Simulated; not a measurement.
Coulomb parameter of the 6d shell of the hassium ion Hs+ in the model configuration [Rn] 5f14 6d6 7s1, as a second difference U = [E(n + 0.5) + E(n - 0.5) - 2 E(n)] / (0.5)^2 with all orbitals relaxed. "Bare": the charge of the atom changes with n. "Screened": the 7s shell takes up the change at fixed total charge, which measures U(6d,6d) + U(7s,7s) - 2 U(6d,7s). All-electron calculation, scalar-relativistic Kohn-Sham, PBE, spin-unpolarised, spherical densities, point nucleus. Program: a radial shooting solver on a logarithmic mesh with Libxc functionals.

[
 {"case": "start", "configuration": "[Rn] 5f14 6d6 7s1", "E - E(n) (eV)": "0.000"},
 {"case": "bare +0.5", "configuration": "[Rn] 5f14 6d6.5 7s1", "E - E(n) (eV)": "-5.367"},
 {"case": "bare -0.5", "configuration": "[Rn] 5f14 6d5.5 7s1", "E - E(n) (eV)": "7.708"},
 {"case": "screened +0.5", "configuration": "[Rn] 5f14 6d6.5 7s0.5", "E - E(n) (eV)": "1.092"},
 {"case": "screened -0.5", "configuration": "[Rn] 5f14 6d5.5 7s1.5", "E - E(n) (eV)": "-0.997"}
]

U(bare) = 9.363 eV, U(screened by 7s) = 0.378 eV, against the Slater integral F0(6d,6d) = 12.358 eV with frozen orbitals.

Run times: 5 timed runs behind this took 0.28 to 0.29 s of wall time each (median 0.29 s), on one thread (processor not recorded).
